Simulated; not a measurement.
The numbers below are computed, except where a source is named.
The europium ion Eu4+, 59 electrons, occupied as [Kr] 4d10 4f6 5s2 5p5 (not the ground configuration). Code: a radial shooting solver on a logarithmic mesh with Libxc functionals. Model: scalar-relativistic Kohn-Sham, r2SCAN, spin-polarised, spherical densities, finite nucleus; open shells are filled with parallel spins first (spin-orbit coupling, left out, can overturn this in heavy ions); meta-GGA in the generalised Kohn-Sham scheme; Fermi nuclear charge, rms radius 5.1115 fm.

Normalised radial functions P(r) = r R(r), r in bohr:

r,4d up,5s up,5s down
0.002097,0.0001,0.0770,0.0745
0.002775,0.0001,0.0941,0.0909
0.003642,0.0003,0.1124,0.1086
0.004819,0.0006,0.1319,0.1275
0.006377,0.0013,0.1498,0.1447
0.00837,0.0028,0.1618,0.1564
0.01107,0.0058,0.1629,0.1574
0.01454,0.0120,0.1456,0.1407
0.01923,0.0246,0.1007,0.0974
0.02545,0.0493,0.0231,0.0223
0.0334,0.0933,-0.0796,-0.0770
0.0442,0.1717,-0.1905,-0.1841
0.05801,0.2917,-0.2580,-0.2494
0.07676,0.4623,-0.2250,-0.2174
0.1016,0.6520,-0.0515,-0.0497
0.1333,0.7774,0.2012,0.1946
0.1764,0.7173,0.3759,0.3632
0.2315,0.3620,0.2681,0.2586
0.3063,-0.2897,-0.1397,-0.1356
0.4053,-0.9888,-0.5239,-0.5067
0.532,-1.3635,-0.4545,-0.4411
0.7039,-1.2526,0.1333,0.1248
0.9239,-0.8276,0.7803,0.7531
1.222,-0.3843,1.0376,1.0225
1.617,-0.1214,0.8021,0.8161
2.123,-0.0251,0.4013,0.4282
2.809,-0.0027,0.1183,0.1355
3.687,-0.0001,0.0198,0.0244
4.879,0.0000,0.0015,0.0020

4d up: eigenvalue -186.71 eV, 1 radial node at r = 0.273 bohr, <r> = 0.652 bohr, 90 % of the charge inside 0.978 bohr. 5s up: eigenvalue -90.200 eV, 4 radial nodes at r = 0.0272, 0.108, 0.282, 0.668 bohr, <r> = 1.33 bohr, 90 % of the charge inside 1.89 bohr. 5s down: eigenvalue -85.500 eV, 4 radial nodes at r = 0.0272, 0.108, 0.282, 0.669 bohr, <r> = 1.36 bohr, 90 % of the charge inside 1.94 bohr.

Cost: the calculation behind this took 0.23 s on one thread (processor not recorded).
